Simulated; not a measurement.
The gradient vanishes at this geometry of [GaH2]+.

```xyz
3

Ga     0.7322     0.1893     0.5913
H     -0.1539    -1.1399    -0.2240
H     -0.5783     0.9506    -0.3673
```
Charge +1, spin multiplicity 3.

Question: Minimum or saddle, according to PBE/def2-TZVP, unrestricted as run?

Answer: Minimum. Modes (cm⁻¹): 612, 667, 1043. At this level the state lies 66.5 kcal/mol above the end found at multiplicity 1. At this point <S²> = 2.01.
